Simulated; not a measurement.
Results of a calculation; reference values are marked as such.
Task: The mean radii <r> (bohr) of the occupied orbitals of an atom or ion are listed with their occupations. Code: a radial shooting solver on a logarithmic mesh with Libxc functionals. Model: Dirac Kohn-Sham, BLYP, spin-unpolarised, spherical densities, finite nucleus; Fermi nuclear charge, rms radius of each element as measured or else 0.836 A^(1/3) + 0.57 fm.

| orbital | occ. | <r> |
|---|---|---|
| 1s1/2 | 2 | 0.01434 |
| 2s1/2 | 2 | 0.05946 |
| 2p1/2 | 2 | 0.04832 |
| 2p3/2 | 4 | 0.05814 |
| 3s1/2 | 2 | 0.1547 |
| 3p1/2 | 2 | 0.1455 |
| 3p3/2 | 4 | 0.1632 |
| 3d3/2 | 4 | 0.1410 |
| 3d5/2 | 6 | 0.1463 |
| 4s1/2 | 2 | 0.3376 |
| 4p1/2 | 2 | 0.3365 |
| 4p3/2 | 4 | 0.3724 |
| 4d3/2 | 4 | 0.3710 |
| 4d5/2 | 6 | 0.3820 |
| 4f5/2 | 6 | 0.3761 |
| 4f7/2 | 8 | 0.3817 |
| 5s1/2 | 2 | 0.7149 |
| 5p1/2 | 2 | 0.7478 |
| 5p3/2 | 4 | 0.8280 |
| 5d3/2 | 4 | 0.9449 |
| 5d5/2 | 6 | 0.9744 |
| 6s1/2 | 2 | 1.596 |
| 6p1/2 | 2 | 1.790 |
| 6p3/2 | 4 | 2.012 |
| 7s1/2 | 1 | 3.710 |

Name the element and its charge. Open shells, if any, are shared by 2j + 1.

Result: Z = 89, actinium, charge +2: Ac2+ in [Rn] 7s1. The 1s radius gives Z: for a bare nucleus <r> = (2 gamma + 1)/(2Z) with gamma = sqrt(1 - (Z/c)^2), 0.01416 bohr for Z = 89, and screening makes it slightly larger (0.01434 here). The occupations add up to 87, and the charge is Z minus that.

Run time: the calculation behind this took 0.16 s of wall time on one thread (processor not recorded).
